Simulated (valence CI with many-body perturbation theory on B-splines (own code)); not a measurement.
**Cn¹⁰⁵⁺: electric-dipole lines**

Level of theory: configuration interaction combined with many-body perturbation theory (CI+MBPT): five valence electrons over a frozen Dirac-Fock core [He], radial functions for each j: 9 s, 9 p, 8 d, 6 f, 3 g, 1 h, with the one-electron correlation potential Σ1, the two-electron term Σ2, the three-electron term Σ3, Breit, model QED; selected CI, second order for the rest (own B-spline code, finite nucleus).

No measured spectrum was set against this ion. As an estimate, large intervals hold to a few tenths of a per cent, small ones and those within an open d or f shell to about a per cent. Among the levels kept, up to 1700 cm⁻¹ of a level comes from second order outside the variational space, and about a tenth of that is noise between levels of different J, which matters for small intervals. The start configuration was taken from a lighter ion of the sequence.

Lines 1 to 50 of 264 in falling wavelength, among levels below 275520 × 10³ cm⁻¹, chosen from the strongest by gf and those to the six lowest levels. Wavelengths and rates use the calculated energies. Electric multipoles are in the length gauge, E1 and E2 with the static RPA response of the core. Weak lines are less certain than strong ones. Lines between different terms over intervals too small for the method are left out, as are lines whose strength nearly cancels. The highest levels of a list are the least certain.

Levels are named by their leading jj configuration (3d3/2^4 stands for four electrons in 3d with j = 3/2), which in mixed levels can hold well under half, so a name can repeat and another be missing. Letters in brackets count levels of one name in rising energy.

```tsv
λ vac (Å)	Upper	Lower	A (s⁻¹)	S (a.u.) with core polarisation	S without
357.0	(2s^2 2p1/2^2 5p1/2) J=1/2	(2s^2 2p1/2^2 5s) J=1/2	1.28e+09	5.76e-02	5.76e-02
174.3	(2s^2 2p1/2^2 4p1/2) J=1/2	(2s^2 2p1/2^2 4s) J=1/2	4.08e+09	2.13e-02	2.13e-02
167.3	(2s^2 2p1/2^2 4d3/2) J=3/2	(2s^2 2p1/2^2 4p3/2) J=3/2	6.49e+08	6.00e-03	6.00e-03
92.68	(2s 2p1/2^2 2p3/2 3p1/2) J=5/2	(2s 2p1/2^2 2p3/2 3s) J=3/2 [a]	3.30e+09	7.78e-03	7.78e-03
87.03	(2s 2p1/2^2 2p3/2 3p1/2) J=3/2 [a]	(2s 2p1/2^2 2p3/2 3s) J=3/2 [a]	1.44e+09	1.88e-03	1.88e-03
86.01	(2s^2 2p1/2^2 3d3/2) J=3/2	(2s^2 2p1/2^2 3p3/2) J=3/2	1.59e+09	2.00e-03	2.00e-03
84.80	(2s^2 2p1/2^2 4f7/2) J=7/2	(2s^2 2p1/2^2 4d5/2) J=5/2	3.11e+10	7.48e-02	7.48e-02
79.63	(2s 2p1/2^2 2p3/2 3p1/2) J=1/2	(2s 2p1/2^2 2p3/2 3s) J=3/2 [b]	8.84e+09	4.41e-03	4.41e-03
79.29	(2s 2p1/2^2 2p3/2 3p1/2) J=3/2 [b]	(2s 2p1/2^2 2p3/2 3s) J=3/2 [b]	5.60e+09	5.51e-03	5.51e-03
79.12	(2s^2 2p1/2 2p3/2 3p1/2) J=5/2	(2s^2 2p1/2 2p3/2 3s) J=3/2 [b]	5.63e+09	8.25e-03	8.25e-03
77.19	(2s^2 2p1/2 2p3/2 3p1/2) J=3/2 [a]	(2s^2 2p1/2 2p3/2 3s) J=1/2	3.53e+09	3.21e-03	3.21e-03
73.12	(2s^2 2p1/2 2p3/2 3p1/2) J=3/2 [a]	(2s^2 2p1/2 2p3/2 3s) J=5/2	3.53e+09	2.73e-03	2.73e-03
71.49	(2s^2 2p1/2 2p3/2 3p1/2) J=5/2	(2s^2 2p1/2 2p3/2 3s) J=5/2	6.94e+09	7.51e-03	7.51e-03
70.07	(2s^2 2p1/2 2p3/2 3p1/2) J=1/2	(2s^2 2p1/2 2p3/2 3s) J=3/2 [a]	1.35e+10	4.57e-03	4.58e-03
69.64	(2s^2 2p1/2 2p3/2 3d3/2) J=7/2	(2s^2 2p1/2 2p3/2 3p3/2) J=7/2	2.43e+09	3.24e-03	3.24e-03
69.48	(2s^2 2p1/2 2p3/2 3p1/2) J=3/2 [a]	(2s^2 2p1/2 2p3/2 3s) J=3/2 [a]	6.87e+09	4.55e-03	4.55e-03
67.38	(2s 2p1/2^2 2p3/2 3p1/2) J=3/2 [b]	(2s 2p1/2^2 2p3/2 3s) J=1/2	8.33e+09	5.03e-03	5.03e-03
65.77	(2s^2 2p1/2^2 3p1/2) J=1/2	(2s^2 2p1/2^2 3s) J=1/2	1.98e+10	5.55e-03	5.55e-03
62.70	(2s 2p1/2^2 2p3/2 3p1/2) J=5/2	(2s 2p1/2^2 2p3/2 3s) J=5/2	1.12e+10	8.15e-03	8.15e-03
61.29	(2s^2 2p1/2 2p3/2 3d3/2) J=5/2 [b]	(2s^2 2p1/2 2p3/2 3p3/2) J=5/2 [a]	2.55e+09	1.74e-03	1.74e-03
60.07	(2s 2p1/2^2 2p3/2 3p1/2) J=3/2 [a]	(2s 2p1/2^2 2p3/2 3s) J=5/2	2.11e+10	9.05e-03	9.05e-03
47.49	(2s^2 2p1/2^2 4p3/2) J=3/2	(2s^2 2p1/2 2p3/2 3s) J=5/2	1.05e+10	2.22e-03	2.22e-03
42.11	(2s^2 2p1/2 2p3/2 3p1/2) J=3/2 [b]	(2s^2 2p1/2 2p3/2 3s) J=3/2 [b]	1.15e+10	1.69e-03	1.69e-03
41.03	(2s^2 2p1/2 2p3/2 3p1/2) J=3/2 [b]	(2s^2 2p1/2 2p3/2 3s) J=1/2	1.07e+10	1.46e-03	1.46e-03
40.99	(2s^2 2p1/2^2 4f5/2) J=5/2	(2s^2 2p1/2^2 4d3/2) J=3/2	2.54e+11	5.18e-02	5.18e-02
40.50	(2s^2 2p1/2^2 4d5/2) J=5/2	(2s^2 2p1/2 2p3/2 3p1/2) J=3/2 [b]	1.43e+11	2.82e-02	2.82e-02
39.85	(2s^2 2p1/2 2p3/2 3p1/2) J=3/2 [b]	(2s^2 2p1/2 2p3/2 3s) J=5/2	3.42e+10	4.27e-03	4.27e-03
38.74	(2s^2 2p1/2 2p3/2 3p1/2) J=3/2 [b]	(2s^2 2p1/2 2p3/2 3s) J=3/2 [a]	1.02e+10	1.17e-03	1.18e-03
34.81	(2s^2 2p1/2^2 4d5/2) J=5/2	(2s^2 2p1/2^2 4p3/2) J=3/2	4.61e+11	5.76e-02	5.76e-02
28.93	(2s 2p1/2^2 2p3/2 3p1/2) J=5/2	(2s^2 2p1/2 2p3/2 3p1/2) J=3/2 [b]	1.11e+10	7.94e-04	7.95e-04
23.17	(2s 2p1/2 2p3/2^3) J=5/2	(2s^2 2p3/2^3) J=3/2	3.09e+10	1.14e-03	1.14e-03
22.87	(2s 2p1/2^2 2p3/2 3s) J=5/2	(2s^2 2p1/2 2p3/2 3s) J=5/2	2.48e+10	8.81e-04	8.82e-04
22.51	(2s 2p1/2^2 2p3/2 3s) J=5/2	(2s^2 2p1/2 2p3/2 3s) J=3/2 [a]	2.18e+10	7.34e-04	7.35e-04
21.89	(2s 2p1/2^2 2p3/2 3p1/2) J=5/2	(2s^2 2p1/2 2p3/2 3p1/2) J=5/2	2.76e+10	8.59e-04	8.60e-04
21.74	(2s 2p1/2^2 2p3/2 3p1/2) J=5/2	(2s^2 2p1/2 2p3/2 3p1/2) J=3/2 [a]	1.50e+10	4.56e-04	4.57e-04
21.42	(2s 2p1/2^2 2p3/2 3p1/2) J=3/2 [a]	(2s^2 2p1/2 2p3/2 3p1/2) J=3/2 [a]	3.42e+10	6.64e-04	6.65e-04
21.36	(2s 2p1/2^2 2p3/2 3p1/2) J=3/2 [a]	(2s^2 2p1/2 2p3/2 3p1/2) J=1/2	3.52e+10	6.77e-04	6.78e-04
20.46	(2s 2p1/2^2 2p3/2^2) J=5/2	(2s^2 2p1/2 2p3/2^2) J=5/2	3.73e+10	9.46e-04	9.47e-04
20.09	(2s 2p1/2^2 2p3/2^2) J=5/2	(2s^2 2p1/2 2p3/2^2) J=3/2	4.62e+10	1.11e-03	1.11e-03
18.07	(2p1/2^2 2p3/2^3) J=3/2	(2s 2p1/2 2p3/2^3) J=1/2	4.69e+10	5.47e-04	5.47e-04
18.04	(2s 2p1/2 2p3/2^3) J=3/2 [b]	(2s^2 2p3/2^3) J=3/2	4.72e+10	5.48e-04	5.48e-04
17.97	(2p1/2^2 2p3/2^3) J=3/2	(2s 2p1/2 2p3/2^3) J=3/2 [b]	6.86e+10	7.86e-04	7.87e-04
17.94	(2s 2p1/2 2p3/2^3) J=1/2	(2s^2 2p3/2^3) J=3/2	6.50e+10	3.70e-04	3.71e-04
17.87	(2s 2p1/2^2 2p3/2^2) J=1/2	(2s^2 2p1/2 2p3/2^2) J=1/2	1.22e+11	6.85e-04	6.86e-04
17.78	(2s 2p1/2^2 2p3/2^2) J=3/2	(2s^2 2p1/2 2p3/2^2) J=1/2	2.55e+06	2.83e-08	2.83e-08
17.48	(2s 2p1/2^2 2p3/2 3s) J=1/2	(2s^2 2p1/2 2p3/2 3s) J=3/2 [b]	8.75e+10	4.62e-04	4.62e-04
16.83	(2s 2p1/2^2 2p3/2 3p1/2) J=3/2 [b]	(2s^2 2p1/2 2p3/2 3p1/2) J=5/2	1.25e+11	1.17e-03	1.18e-03
16.45	(2s 2p1/2^2 2p3/2 3s) J=3/2 [b]	(2s^2 2p1/2 2p3/2 3s) J=5/2	7.98e+10	7.02e-04	7.03e-04
15.45	(2s^2 2p1/2^2 3d5/2) J=5/2	(2s^2 2p1/2^2 3p3/2) J=3/2	1.83e+12	2.00e-02	2.00e-02
15.25	(2s 2p1/2^2 2p3/2^2) J=3/2	(2s^2 2p1/2 2p3/2^2) J=5/2	1.56e+11	1.09e-03	1.09e-03
```

Cost: the run behind this took 3 min on one thread of AMD EPYC 7R43 (Zen 3). The host was shared, so the time is rough.
